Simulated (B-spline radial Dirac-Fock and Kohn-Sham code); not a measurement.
**X-ray scattering factor of Fm⁸⁷⁺**

System: fermium as Fm⁸⁷⁺, [Ne] 3s2 3p1.

Method: configuration-average Dirac-Fock orbitals. Computed with a radial finite-basis atomic code. f₀ is the Fourier transform of the spherical electron density, S the Waller-Hartree incoherent function, and s = sin θ/λ. The electron scattering factor follows from the Mott-Bethe formula f_e = 0.023934 Å⁻¹·(Z − f₀)/s².

```csv
s (Å⁻¹),f₀,S,f_e (Å)
0,13.000,0.000,–
0.06,12.998,0.003,578.418
0.08,12.997,0.005,325.366
0.1,12.995,0.008,208.239
0.12,12.992,0.011,144.614
0.15,12.988,0.018,92.558
0.18,12.982,0.026,64.280
0.23,12.971,0.042,39.375
0.28,12.957,0.062,26.572
0.34,12.937,0.091,18.026
0.43,12.900,0.144,11.274
0.53,12.849,0.217,7.426
0.65,12.774,0.323,4.941
0.8,12.661,0.481,3.266
0.99,12.489,0.716,2.137
1.22,12.240,1.046,1.411
1.51,11.874,1.509,0.925
1.86,11.371,2.104,0.613
2.3,10.680,2.851,0.404
2.84,9.805,3.698,0.268
3.51,8.766,4.599,0.177
4.34,7.643,5.525,0.117
5.35,6.541,6.489,0.078
```

f₀ starts at the number of electrons, 13. The sum of ⟨r²⟩ over the electrons is 0.07383 bohr². For an ion f_e diverges as s goes to zero, because of the net charge.
